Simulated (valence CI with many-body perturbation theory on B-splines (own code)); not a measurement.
## Pa52+: E2, M1 decay

Level of theory: valence CI with perturbative core correlation (CI+MBPT): three valence electrons over a frozen Dirac-Fock core [Kr], radial functions for each j: 7 s, 7 p, 8 d, 6 f, 4 g, 1 h, with the one-electron correlation potential Σ1, the two-electron term Σ2, the three-electron term Σ3, Breit, model QED; selected CI, second order for the rest, scaled by the run's own slope (own B-spline code, finite nucleus).

No measured spectrum was set against this ion. As an estimate, large intervals hold to a few tenths of a per cent, small ones and those within an open d or f shell to about a per cent. The list stops below the first excitations out of the core.

Lines 1 to 50 of 50 in falling wavelength, among levels below 179.16 eV, chosen from the decays that carry over 1 % of a level's rate. Wavelengths and rates use the calculated energies. Electric multipoles are in the length gauge, E1 and E2 with the static RPA response of the core. S is in atomic units (e²a₀⁴ for E2 and M2, e²a₀⁶ for E3), for M1 in squared Bohr magnetons. Weak lines are less certain than strong ones. Lines between different terms over intervals too small for the method are left out, as are lines whose strength nearly cancels. The highest levels of a list are the least certain.

Levels are named by their leading jj configuration (3d3/2^4 stands for four electrons in 3d with j = 3/2), which in mixed levels can hold well under half, so a name can repeat and another be missing. Letters in brackets count levels of one name in rising energy.

| λ vac (Å) | Upper | Lower | Type | A (s⁻¹) | S (a.u.) |
| --- | --- | --- | --- | --- | --- |
| 2234 | (4d3/2^2 4d5/2) J=9/2 | (4d3/2^2 4d5/2) J=5/2 [a] | E2 | 2.08e-04 | 1.03e-04 |
| 2192 | (4d3/2^2 4d5/2) J=7/2 | (4d3/2^2 4d5/2) J=5/2 [a] | M1 | 9.89e+02 | 3.09e+00 |
| 811.5 | (4d3/2^2 4d5/2) J=5/2 [b] | (4d3/2^2 4d5/2) J=3/2 | M1 | 3.94e+03 | 4.68e-01 |
| 682.6 | (4d3/2^2 4d5/2) J=5/2 [b] | (4d3/2^2 4d5/2) J=5/2 [a] | M1 | 1.53e+03 | 1.08e-01 |
| 292.4 | (4d5/2^3) J=3/2 | (4d3/2 4d5/2^2) J=3/2 [b] | M1 | 9.65e+04 | 3.58e-01 |
| 292.1 | (4d3/2 4d5/2^2) J=3/2 [a] | (4d3/2^2 4d5/2) J=5/2 [b] | M1 | 7.68e+04 | 2.84e-01 |
| 279.9 | (4d3/2 4d5/2^2) J=5/2 [a] | (4d3/2^2 4d5/2) J=5/2 [b] | M1 | 3.85e+05 | 1.88e+00 |
| 260.0 | (4d5/2^3) J=5/2 | (4d3/2 4d5/2^2) J=3/2 [b] | M1 | 2.15e+05 | 8.40e-01 |
| 250.1 | (4d3/2 4d5/2^2) J=5/2 [b] | (4d3/2^2 4d5/2) J=5/2 [b] | M1 | 4.82e+05 | 1.68e+00 |
| 250.1 | (4d3/2 4d5/2^2) J=7/2 [b] | (4d3/2^2 4d5/2) J=5/2 [b] | M1 | 1.30e+05 | 6.03e-01 |
| 248.0 | (4d3/2 4d5/2^2) J=7/2 [a] | (4d3/2^2 4d5/2) J=7/2 | M1 | 5.10e+05 | 2.31e+00 |
| 244.9 | (4d5/2^3) J=9/2 | (4d3/2 4d5/2^2) J=11/2 | M1 | 1.12e+05 | 6.11e-01 |
| 242.9 | (4d3/2^2 4d5/2) J=5/2 [a] | (4d3/2^3) J=3/2 | M1 | 1.55e+06 | 4.94e+00 |
| 234.8 | (4d3/2 4d5/2^2) J=9/2 | (4d3/2^2 4d5/2) J=7/2 | M1 | 5.72e+05 | 2.74e+00 |
| 234.3 | (4d3/2 4d5/2^2) J=9/2 | (4d3/2^2 4d5/2) J=9/2 | M1 | 1.00e+06 | 4.77e+00 |
| 233.9 | (4d5/2^3) J=3/2 | (4d3/2 4d5/2^2) J=5/2 [b] | M1 | 1.06e+05 | 2.00e-01 |
| 229.9 | (4d3/2^2 4d5/2) J=3/2 | (4d3/2^3) J=3/2 | M1 | 1.21e+06 | 2.18e+00 |
| 226.3 | (4d3/2 4d5/2^2) J=3/2 [a] | (4d3/2^2 4d5/2) J=1/2 | M1 | 3.14e+05 | 5.40e-01 |
| 223.0 | (4d5/2^3) J=9/2 | (4d3/2 4d5/2^2) J=9/2 | M1 | 1.21e+06 | 4.96e+00 |
| 222.8 | (4d3/2 4d5/2^2) J=7/2 [a] | (4d3/2^2 4d5/2) J=5/2 [a] | M1 | 2.15e+06 | 7.06e+00 |
| 219.8 | (4d3/2 4d5/2^2) J=1/2 | (4d3/2^2 4d5/2) J=1/2 | M1 | 1.86e+06 | 1.47e+00 |
| 218.7 | (4d3/2^2 4d5/2) J=7/2 | (4d3/2^3) J=3/2 | E2 | 1.21e+03 | 4.34e-03 |
| 218.3 | (4d3/2 4d5/2^2) J=5/2 [a] | (4d3/2^2 4d5/2) J=7/2 | M1 | 6.31e+04 | 1.46e-01 |
| 218.0 | (4d3/2^2 4d5/2) J=1/2 | (4d3/2^3) J=3/2 | M1 | 4.49e+05 | 3.45e-01 |
| 214.8 | (4d3/2 4d5/2^2) J=3/2 [a] | (4d3/2^2 4d5/2) J=3/2 | M1 | 1.80e+06 | 2.64e+00 |
| 214.2 | (4d3/2 4d5/2^2) J=11/2 | (4d3/2^2 4d5/2) J=9/2 | M1 | 6.06e+05 | 2.65e+00 |
| 212.7 | (4d5/2^3) J=3/2 | (4d3/2 4d5/2^2) J=5/2 [a] | M1 | 1.01e+06 | 1.45e+00 |
| 212.7 | (4d5/2^3) J=5/2 | (4d3/2 4d5/2^2) J=7/2 [b] | M1 | 3.39e+05 | 7.27e-01 |
| 212.7 | (4d5/2^3) J=5/2 | (4d3/2 4d5/2^2) J=5/2 [b] | M1 | 5.44e+05 | 1.16e+00 |
| 212.3 | (4d5/2^3) J=9/2 | (4d3/2 4d5/2^2) J=7/2 [a] | M1 | 1.70e+06 | 6.01e+00 |
| 211.9 | (4d5/2^3) J=3/2 | (4d3/2 4d5/2^2) J=1/2 | M1 | 7.74e+05 | 1.09e+00 |
| 208.9 | (4d3/2 4d5/2^2) J=1/2 | (4d3/2^2 4d5/2) J=3/2 | M1 | 1.22e+05 | 8.22e-02 |
| 208.1 | (4d3/2 4d5/2^2) J=5/2 [a] | (4d3/2^2 4d5/2) J=3/2 | M1 | 1.06e+06 | 2.12e+00 |
| 206.2 | (4d5/2^3) J=3/2 | (4d3/2 4d5/2^2) J=3/2 [a] | M1 | 1.17e+06 | 1.52e+00 |
| 206.0 | (4d3/2 4d5/2^2) J=3/2 [b] | (4d3/2^2 4d5/2) J=5/2 [b] | M1 | 9.51e+05 | 1.23e+00 |
| 204.6 | (4d3/2 4d5/2^2) J=3/2 [a] | (4d3/2^2 4d5/2) J=5/2 [a] | M1 | 7.72e+05 | 9.80e-01 |
| 199.7 | (4d3/2 4d5/2^2) J=5/2 [b] | (4d3/2^2 4d5/2) J=7/2 | M1 | 4.57e+05 | 8.11e-01 |
| 199.7 | (4d3/2 4d5/2^2) J=7/2 [b] | (4d3/2^2 4d5/2) J=7/2 | M1 | 3.30e+05 | 7.78e-01 |
| 199.4 | (4d3/2 4d5/2^2) J=7/2 [b] | (4d3/2^2 4d5/2) J=9/2 | M1 | 2.58e+05 | 6.06e-01 |
| 198.5 | (4d3/2 4d5/2^2) J=5/2 [a] | (4d3/2^2 4d5/2) J=5/2 [a] | M1 | 1.75e+05 | 3.05e-01 |
| 195.0 | (4d5/2^3) J=5/2 | (4d3/2 4d5/2^2) J=5/2 [a] | M1 | 9.16e+05 | 1.51e+00 |
| 189.5 | (4d5/2^3) J=5/2 | (4d3/2 4d5/2^2) J=3/2 [a] | M1 | 1.04e+06 | 1.57e+00 |
| 183.1 | (4d3/2 4d5/2^2) J=5/2 [b] | (4d3/2^2 4d5/2) J=5/2 [a] | M1 | 3.82e+04 | 5.21e-02 |
| 183.0 | (4d3/2 4d5/2^2) J=7/2 [b] | (4d3/2^2 4d5/2) J=5/2 [a] | M1 | 4.75e+04 | 8.63e-02 |
| 179.2 | (4d3/2^2 4d5/2) J=5/2 [b] | (4d3/2^3) J=3/2 | M1 | 1.11e+05 | 1.41e-01 |
| 179.2 | (4d3/2^2 4d5/2) J=5/2 [b] | (4d3/2^3) J=3/2 | E2 | 1.71e+03 | 1.69e-03 |
| 176.2 | (4d5/2^3) J=5/2 | (4d3/2 4d5/2^2) J=7/2 [a] | M1 | 5.40e+05 | 6.56e-01 |
| 171.0 | (4d3/2 4d5/2^2) J=3/2 [b] | (4d3/2^2 4d5/2) J=1/2 | M1 | 2.05e+04 | 1.52e-02 |
| 164.3 | (4d3/2 4d5/2^2) J=3/2 [b] | (4d3/2^2 4d5/2) J=3/2 | M1 | 1.33e+05 | 8.74e-02 |
| 158.3 | (4d3/2 4d5/2^2) J=3/2 [b] | (4d3/2^2 4d5/2) J=5/2 [a] | M1 | 2.47e+05 | 1.45e-01 |

The calculation behind this took 29 s (wall time) on one thread of Intel Xeon at 2.3 GHz. The host was shared with other jobs.
